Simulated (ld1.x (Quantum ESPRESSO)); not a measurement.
## Building the TM potential for Ce (Z = 58) (PBE, fully relativistic).

- Element: Ce (Z = 58)
- Generator: ld1.x (Quantum ESPRESSO) 7.5
- Type: norm-conserving Troullier–Martins (Kleinman–Bylander form)
- Functional: PBE
- Relativity: fully relativistic
- Frozen core: [Kr] 4d10
- Valence charge: 12
- Reference configuration: 4f1 5s2 5p6 5d1 6s1 6p1
- Partial waves: 5p (bound): rc 2.15 bohr; 5d (bound): rc 2.35 bohr; 4f (bound): rc 1.50 bohr; 5s (bound): rc 2.45 bohr
- Local potential: the s channel
- Core correction: a·sin(br)/r model core inside 0.85 bohr

Open shells are filled in proportion to 2j + 1 (rel_dist='average').

Occupied shells without a wave of their own: 6p, 6s. They enter only through the test configuration that unscreens the potential, and ld1.x also counts them in the model core charge.

All-electron outer shells of the reference configuration (PBE, scalar-relativistic, ld1.x):

```json
{"shell": "4p", "level (eV)": "-212.20", "outermost node (bohr)": "0.33", "outermost maximum (bohr)": "0.62"}
{"shell": "4d", "level (eV)": "-111.62", "outermost node (bohr)": "0.31", "outermost maximum (bohr)": "0.66"}
{"shell": "5s", "level (eV)": "-41.73", "outermost node (bohr)": "0.75", "outermost maximum (bohr)": "1.37"}
{"shell": "5p", "level (eV)": "-24.34", "outermost node (bohr)": "0.81", "outermost maximum (bohr)": "1.55"}
{"shell": "4f", "level (eV)": "-6.51", "outermost node (bohr)": "–", "outermost maximum (bohr)": "0.71"}
{"shell": "6s", "level (eV)": "-4.37", "outermost node (bohr)": "1.81", "outermost maximum (bohr)": "3.68"}
{"shell": "5d", "level (eV)": "-3.96", "outermost node (bohr)": "0.92", "outermost maximum (bohr)": "2.15"}
{"shell": "6p", "level (eV)": "-1.87", "outermost node (bohr)": "2.14", "outermost maximum (bohr)": "4.84"}
```

Question: Does the generator finish with these settings?

Answer: No. ld1.x (Quantum ESPRESSO) 7.5 stopped with "run_pseudo: Errors in PS-KS equation": the pseudo-atom solver did not find the valence states with the expected number of nodes, which is the usual sign of a ghost state. Before that it printed "Warning: n=4, l=3 expected 0 nodes, found 1".

The run behind this lasted 1.5 s of wall time on one thread (processor not recorded).
